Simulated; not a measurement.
Reactions of C2H5NSn (`C#C[NH][SnH3]`).

Computed with an electronic-structure code on PBE0-D4/def2-TZVP structures; ΔE is electronic, products minus reactants. CBS: MP2 limit from def2 TZ/QZ plus the TZ coupled-cluster correction, frozen cores. This one scheme is used for every species. def2 core potentials past Kr. For Sn outer-core shells are correlated without core-valence functions, which leaves a few kJ/mol of doubt a bond. One conformer a species, not always the lowest.

Problem. Order these by ΔE at CCSD(T)/CBS, lowest first. (Estimate.)
A. `C#C[NH][SnH3]` + `CC1=CC1` → `[SnH3][CH2]C1=CC1` + `C#CN`
B. `C#C[NH][SnH3]` + `NCO[SiH2]Cl` → `Cl[SiH2][O][SnH3]` + `C#CNCN`
C. `C#C[NH][SnH3]` + `N[SiH](O)F` → `N[SiH](F)[O][SnH3]` + `C#CN`
D. `C#C[NH][SnH3]` + `CC(C)[SiH3]` → `C[CH]([SiH3])[SnH3]` + `C#CNC`
E. `C#C[NH][SnH3]` + `C[SiH](F)CN` → `C[SiH](F)[SnH3]` + `C#CNCN`
F. `C#C[NH][SnH3]` + `SS` → `C#CSS` + `[NH2][SnH3]`
G. `C#C[NH][SnH3]` + `C=C(O)O` → `OC(O)=[CH][SnH3]` + `C#CN`

Solution. B (-0.49 eV), C (-0.35 eV), F (-0.10 eV), G (+0.10 eV), A (+0.20 eV), E (+0.31 eV), D (+0.48 eV).

Largest T1 diagnostic: 0.014, for `C#C[NH][SnH3]`.

Wall times of runs on species here: PBE0-D4/def2-TZVP vibrational analysis (11 runs), 11 s to 2.9 min each. They ran on 2 to 4 threads of various AMD EPYC and Arm Neoverse processors (where recorded). Some shared hosts; development build.
